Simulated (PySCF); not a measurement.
H$_{3}$BrSiZn (SMILES [SiH3][Zn][Br]), singlet, geometry from GFN2-xTB (such geometries of metal compounds can be far from the true shape).

The PySCF input:
```python
from pyscf import gto, scf, dft, solvent

mol = gto.M(
    atom='''
Zn   -0.312139   -0.184118    0.334379
Br    1.263598    0.549048   -1.255483
Si   -1.983547   -0.782105    1.930924
H    -2.745793   -1.956104    1.508965
H    -2.941992    0.304535    2.131665
H    -1.404313   -1.092106    3.236959
''',
    basis='6-31g',
    charge=0,
    spin=0,
    verbose=4,
)

mf = dft.RKS(mol)
mf.xc = 'm062x'
mf = mf.PCM()
mf.with_solvent.method = 'IEF-PCM'
mf.with_solvent.eps = 4.7113
mf.with_solvent.vdw_scale = 1.4
mf.kernel()
```

Estimate the total energy that M062X/6-31G, IEF-PCM(chloroform) in PySCF returns for this input.

-4644.1365 Eh

What is the computed number of basis functions (M062X/6-31G, IEF-PCM(chloroform))?

73

Estimate the HOMO-LUMO gap that M062X/6-31G, IEF-PCM(chloroform) returns for this input.

8.46 eV

Estimate the HOMO energy that M062X/6-31G, IEF-PCM(chloroform) returns for this input.

-8.73 eV

Roughly what does it cost on one core?

about 20 core-seconds (a rough figure).
